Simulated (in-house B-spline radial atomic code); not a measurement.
Ionisation energies with and without relativity, with size and susceptibility from the Dirac run. Dirac energy differences include first-order Breit, QED and recoil terms. NIST's values go from ground level to ground level; the uncertainty of those that are theory runs from under 0.1 % in few-electron ions to several per cent in heavy many-electron ones. Computed with a B-spline radial code for spherical atoms: non-relativistic Hartree-Fock and Dirac-Hartree-Fock, averages of the configuration (point nuclei without relativity, finite nuclei with it).

```json
{"ion": "K3+", "configuration": "[Ne] 3s2 3p4", "configuration after": "[Ne] 3s2 3p3", "ionisation non-relativistic (eV)": "61.73", "ionisation Dirac Breit and QED (eV)": "61.73", "tabulated value (eV)": "60.917", "radius at density 0.001 (bohr)": "2.893", "diamagnetic susceptibility (10⁻⁶ cm³/mol)": "-9.8577"}
{"ion": "Se3+", "configuration": "[Ar] 3d10 4s2 4p1", "configuration after": "[Ar] 3d10 4s2", "ionisation non-relativistic (eV)": "41.72", "ionisation Dirac Breit and QED (eV)": "41.81", "tabulated value (eV)": "42.947", "radius at density 0.001 (bohr)": "3.303", "diamagnetic susceptibility (10⁻⁶ cm³/mol)": "-14.768"}
{"ion": "Cs3+", "configuration": "[Kr] 4d10 5s2 5p4", "configuration after": "[Kr] 4d10 5s2 5p3", "ionisation non-relativistic (eV)": "?", "ionisation Dirac Breit and QED (eV)": "?", "tabulated value (eV)": "?", "radius at density 0.001 (bohr)": "?", "diamagnetic susceptibility (10⁻⁶ cm³/mol)": "?"}
{"ion": "Pr3+", "configuration": "[Xe] 4f2", "configuration after": "[Xe] 4f1", "ionisation non-relativistic (eV)": "39.97", "ionisation Dirac Breit and QED (eV)": "36.03", "tabulated value (eV)": "38.981", "radius at density 0.001 (bohr)": "3.426", "diamagnetic susceptibility (10⁻⁶ cm³/mol)": "-30.076"}
{"ion": "Gd3+", "configuration": "[Xe] 4f7", "configuration after": "[Xe] 4f6", "ionisation non-relativistic (eV)": "?", "ionisation Dirac Breit and QED (eV)": "?", "tabulated value (eV)": "?", "radius at density 0.001 (bohr)": "?", "diamagnetic susceptibility (10⁻⁶ cm³/mol)": "?"}
{"ion": "Pb3+", "configuration": "[Xe] 4f14 5d10 6s1", "configuration after": "[Xe] 4f14 5d10", "ionisation non-relativistic (eV)": "35.88", "ionisation Dirac Breit and QED (eV)": "40.51", "tabulated value (eV)": "42.33256", "radius at density 0.001 (bohr)": "3.402", "diamagnetic susceptibility (10⁻⁶ cm³/mol)": "-31.236"}
{"ion": "At3+", "configuration": "[Xe] 4f14 5d10 6s2 6p2", "configuration after": "[Xe] 4f14 5d10 6s2 6p1", "ionisation non-relativistic (eV)": "35.74", "ionisation Dirac Breit and QED (eV)": "36.67", "tabulated value (eV)": "39.65", "radius at density 0.001 (bohr)": "3.791", "diamagnetic susceptibility (10⁻⁶ cm³/mol)": "-37.221"}
{"ion": "Ra3+", "configuration": "[Xe] 4f14 5d10 6s2 6p5", "configuration after": "[Xe] 4f14 5d10 6s2 6p4", "ionisation non-relativistic (eV)": "42.68", "ionisation Dirac Breit and QED (eV)": "43.88", "tabulated value (eV)": "41", "radius at density 0.001 (bohr)": "3.748", "diamagnetic susceptibility (10⁻⁶ cm³/mol)": "-40.75"}
{"ion": "Bh3+", "configuration": "[Rn] 5f14 6d4", "configuration after": "[Rn] 5f14 6d3", "ionisation non-relativistic (eV)": "37.08", "ionisation Dirac Breit and QED (eV)": "34.98", "tabulated value (eV)": "37.3", "radius at density 0.001 (bohr)": "3.653", "diamagnetic susceptibility (10⁻⁶ cm³/mol)": "-41.555"}
```

Fill in the row of Cs3+.

ionisation non-relativistic (eV): 43.91; ionisation Dirac Breit and QED (eV): 44.23; tabulated value (eV): 43; radius at density 0.001 (bohr): 3.624; diamagnetic susceptibility (10⁻⁶ cm³/mol): -29.937.

Fill in the row of Gd3+.

ionisation non-relativistic (eV): 44.45; ionisation Dirac Breit and QED (eV): 39.68; tabulated value (eV): 44.44; radius at density 0.001 (bohr): 3.241; diamagnetic susceptibility (10⁻⁶ cm³/mol): -27.799.

Run times: 36 timed runs behind this needed 0.03 to 2.4 s of wall time each (median 0.51 s), on one thread (processor not recorded).
